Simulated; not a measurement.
The first iterations of a band of CH$_{3}$PSSe (7 atoms, charge 0, multiplicity 1).

Computed with RKS BHLYP-D4/def2-SVP.

```json
{"movable images": "7", "climbing image": "yes", "spring": "5.0 eV/Å²", "optimiser": "quadratic models (default)", "start path": "through a guess of the saddle point", "force threshold": "0.05 eV/Å", "iteration limit": "60", "end points": "relaxed"}
```

Initial state:

```xyz
7
Properties=species:S:1:pos:R:3
P -0.333 1.508 -0.145
S -0.688 -0.536 0.422
C 0.781 -1.273 -0.107
Se 1.139 -2.980 0.067
H -1.575 1.716 -0.790
H -0.754 2.086 1.076
H 1.493 -0.588 -0.569
```

Final state:

```xyz
7
Properties=species:S:1:pos:R:3
P -0.019 1.968 -0.346
S -0.708 0.080 0.360
C 0.616 -1.044 0.033
Se 0.601 -2.346 -1.120
H -1.567 -0.474 -0.530
H -0.343 2.518 0.922
H 1.481 -0.769 0.635
```

| iteration | highest image above the first end (eV) | largest band force component (eV/Å) |
| --- | --- | --- |
| 1 | 7.056 | 33.877 |
| 2 | 3.225 | 10.440 |
| 3 | 2.974 | 5.130 |
| 4 | 2.902 | 1.492 |
| 5 | 3.074 | 3.154 |
| 6 | 2.969 | 4.715 |
| 7 | 2.947 | 0.966 |
| 8 | 2.874 | 0.625 |
| 9 | 3.046 | 2.901 |
| 10 | 3.024 | 1.227 |
| 11 | 3.028 | 1.082 |
| 12 | 2.999 | 1.312 |
| 13 | 2.989 | 0.807 |
| 14 | 2.973 | 0.347 |
| 15 | 2.964 | 0.320 |
| 16 | 2.957 | 1.366 |
| 17 | 2.947 | 0.532 |

**Question.** Does the band converge within its limit, and where does its top end?

**Answer.** The forces met the threshold. It ended after 53 iterations with the highest image 2.921 eV above the first end. Neighbouring images differ by up to 1.3 eV, so the band resolves the path poorly. A vibrational analysis at the climbing image gives one clearly imaginary mode, 984i cm⁻¹: a first-order saddle point. The orbitals stay closed-shell, which can raise the energy where a bond breaks towards radicals; this wasn't checked here.

Time of the run: 13 min on 2 threads of Arm Neoverse V2, with other jobs on the host, peak memory 0.24 GiB.
